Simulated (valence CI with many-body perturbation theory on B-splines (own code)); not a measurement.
# Hyperfine factors and g values of Cf⁶⁴⁺

Computed by relativistic CI+MBPT: six valence electrons over a frozen Dirac-Fock core [Ar] 3d10, radial functions for each j: 9 s, 9 p, 8 d, 6 f, 3 g, 1 h, with the one-electron correlation potential Σ1, the two-electron term Σ2, the three-electron term Σ3, Breit, model QED; selected CI, second order for the rest, scaled by the run's own slope (own B-spline code, finite nucleus).

The last digits are not significant, and no measured levels were compared; by estimate large intervals hold to a few tenths of a per cent, small ones and those within an open d or f shell to about a per cent. Among the levels kept, up to 680 cm⁻¹ of a level comes from second order outside the variational space, and about a tenth of that is noise between levels of different J, which matters for small intervals.

A/g_I is the dipole constant over the nuclear g factor μ/I (μ in nuclear magnetons, uniformly magnetised nucleus), B/Q the quadrupole constant per barn. Both hold the static response of the core; the bare values leave it out. Large factors of s and p1/2 electrons are usually good to 5 to 10 %; those of open d and f shells near neutrality can be off by tens of per cent, and small factors of p3/2, d and f electrons come from cancelling terms and can be off by a factor of two or in sign, in half-filled shells by more. B is blank for J = 1/2, where it vanishes, and for nearly pure S terms. Energies count from the lowest level. Levels with J = 0 are left out.

Levels are named by their leading jj configuration (3d3/2^4 stands for four electrons in 3d with j = 3/2), which in mixed levels can hold well under half, so a name can repeat and another be missing. Letters in brackets count levels of one name in rising energy.

| Level | E (Ry) | g | A/g_I (MHz) | A/g_I bare | B/Q (MHz/b) | B/Q bare |
| --- | --- | --- | --- | --- | --- | --- |
| (4s^2 4p1/2^2 4p3/2^2) J=2 | 0.000 | 1.329 | 174000 | 167000 | 18800 | 18300 |
| (4s^2 4p1/2^2 4p3/2 4d3/2) J=2 | 17.837 | 1.046 | 133000 | 130000 | -4670 | -4520 |
| (4s^2 4p1/2^2 4p3/2 4d3/2) J=1 | 18.269 | 1.090 | 128000 | 125000 | -177000 | -173000 |
| (4s^2 4p1/2^2 4p3/2 4d3/2) J=3 | 18.297 | 1.076 | 131000 | 128000 | 431000 | 422000 |
| (4s^2 4p1/2^2 4p3/2 4d5/2) J=4 | 24.358 | 1.247 | 85100 | 83100 | 431000 | 421000 |
| (4s^2 4p1/2^2 4p3/2 4d5/2) J=2 | 24.860 | 1.224 | 50500 | 50400 | -251000 | -245000 |
| (4s^2 4p1/2^2 4p3/2 4d5/2) J=3 | 25.948 | 1.213 | 74900 | 73400 | -30000 | -28800 |
| (4s^2 4p1/2^2 4p3/2 4d5/2) J=1 | 26.394 | 1.062 | -73800 | -67700 | 54600 | 53500 |
| (4s^2 4p1/2 4p3/2^3) J=1 | 31.744 | 1.492 | -506000 | -497000 | -192000 | -188000 |
| (4s^2 4p1/2 4p3/2^3) J=2 | 32.197 | 1.151 | 856000 | 834000 | -404000 | -394000 |
| (4s^2 4p1/2^2 4d3/2^2) J=2 | 36.033 | 0.770 | 91200 | 91800 | 1560 | 1520 |
| (4s^2 4p1/2^2 4d3/2 4d5/2) J=3 | 42.888 | 1.070 | 51200 | 51800 | 10100 | 9850 |
| (4s^2 4p1/2^2 4d3/2 4d5/2) J=4 | 43.141 | 1.038 | 59200 | 59400 | 168000 | 165000 |
| (4s^2 4p1/2^2 4d3/2 4d5/2) J=2 | 43.346 | 1.141 | 40200 | 40800 | -44000 | -43700 |
| (4s^2 4p1/2^2 4d3/2 4d5/2) J=1 | 43.647 | 1.503 | -5820 | -5260 | 22300 | 22000 |
| (4s 4p1/2^2 4p3/2^3) J=2 | 44.531 | 1.482 | 1990000 | 1940000 | -375000 | -366000 |
| (4s^2 4p1/2^2 4p3/2 4f5/2) J=3 | 44.861 | 0.981 | 58500 | 58100 | -82000 | -81000 |
| (4s^2 4p1/2^2 4p3/2 4f5/2) J=2 | 45.232 | 0.920 | 29500 | 30800 | -247000 | -241000 |
| (4s^2 4p1/2^2 4p3/2 4f5/2) J=1 | 45.420 | 0.479 | -102000 | -93900 | 39600 | 38100 |
| (4s^2 4p1/2^2 4p3/2 4f5/2) J=4 | 45.766 | 1.084 | 72200 | 71500 | 258000 | 251000 |
| (4s 4p1/2^2 4p3/2^3) J=1 | 45.903 | 1.174 | -1550000 | -1520000 | -160000 | -156000 |
| (4s^2 4p1/2^2 4p3/2 4f7/2) J=5 | 47.139 | 1.195 | 59300 | 58200 | 374000 | 362000 |
| (4s^2 4p1/2^2 4p3/2 4f7/2) J=3 | 47.155 | 1.149 | 11900 | 13300 | -301000 | -296000 |
| (4s^2 4p1/2^2 4p3/2 4f7/2) J=4 | 47.248 | 1.146 | 45400 | 45100 | -57700 | -58300 |
| (4s^2 4p1/2^2 4p3/2 4f7/2) J=2 | 47.971 | 1.054 | -63000 | -58000 | 98800 | 94600 |
| (4s^2 4p1/2 4p3/2^2 4d3/2) J=2 [a] | 49.073 | 1.030 | 440000 | 429000 | -189000 | -185000 |
| (4s^2 4p1/2 4p3/2^2 4d3/2) J=1 [a] | 49.093 | 1.014 | 349000 | 341000 | -46400 | -45700 |
| (4s^2 4p1/2 4p3/2^2 4d3/2) J=3 [a] | 49.503 | 1.065 | 414000 | 404000 | 13000 | 13100 |
| (4s^2 4p1/2 4p3/2^2 4d3/2) J=4 | 49.883 | 1.043 | 484000 | 472000 | 68800 | 68300 |
| (4s^2 4p1/2 4p3/2^2 4d3/2) J=2 [b] | 50.538 | 0.797 | 720000 | 704000 | 224000 | 219000 |
| (4s^2 4p1/2^2 4d5/2^2) J=4 | 50.714 | 1.168 | 37300 | 37700 | 47700 | 46800 |
| (4s^2 4p1/2^2 4d5/2^2) J=2 | 50.897 | 1.181 | 29700 | 30600 | -25600 | -25400 |
| (4s^2 4p1/2 4p3/2^2 4d3/2) J=3 [b] | 51.435 | 1.167 | -19000 | -18900 | 39800 | 39300 |
| (4s^2 4p1/2 4p3/2^2 4d3/2) J=2 [c] | 51.626 | 1.247 | 236000 | 229000 | -12000 | -12300 |
| (4s^2 4p1/2 4p3/2^2 4d3/2) J=1 [b] | 51.820 | 1.534 | 555000 | 537000 | 33300 | 32600 |

Time and hardware: the run behind this took 12 min (wall time) on one thread of Intel Xeon at 2.3 GHz. The host was shared, so the time is rough.
